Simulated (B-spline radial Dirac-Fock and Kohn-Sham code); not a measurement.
K-line shifts caused by a second vacancy in No⁶⁺

System: nobelium as No⁶⁺ in the configuration [Rn] 5f10.

Model: Dirac-Fock energy differences between relaxed states, corrected for Breit and QED terms. Program: a radial atomic solver. Each two-hole energy is an average over J within one jj subconfiguration, not an observable level; in light atoms, where LS coupling holds, the j-resolved values are not observed lines, and for a K spectator the Kα1 hypersatellite is nearly forbidden. Correlation and solid-state effects are left out.

Lines without a spectator: Kα2 (K-L2) 120942.5 eV, Kα1 (K-L3) 127347.8 eV, Kβ3 (K-M2) 141958.1 eV, Kβ1 (K-M3) 143484.8 eV. Shifts in eV with one spectator hole (a dash: not computed, or left out as unreliable):

```csv
spectator hole,Kα2,Kα1,Kβ3,Kβ1
K (1s),+1705.2,+1982.7,+2256.7,+2324.2
L2 (2p1/2),+257.8,+394.9,–,+640.2
L3 (2p3/2),+117.4,+157.0,+344.8,–
M2 (3p1/2),–,+70.8,+111.5,+135.1
M3 (3p3/2),+21.21,–,+67.6,+73.6
M4 (3d3/2),+5.20,+4.28,–,–
M5 (3d5/2),-1.32,+5.53,–,–
```

Run: 81 s of CPU time on 1 thread of Intel(R) Xeon(R) Platinum 8259CL CPU @ 2.50GHz (shared host), peak memory 0.63 GiB.
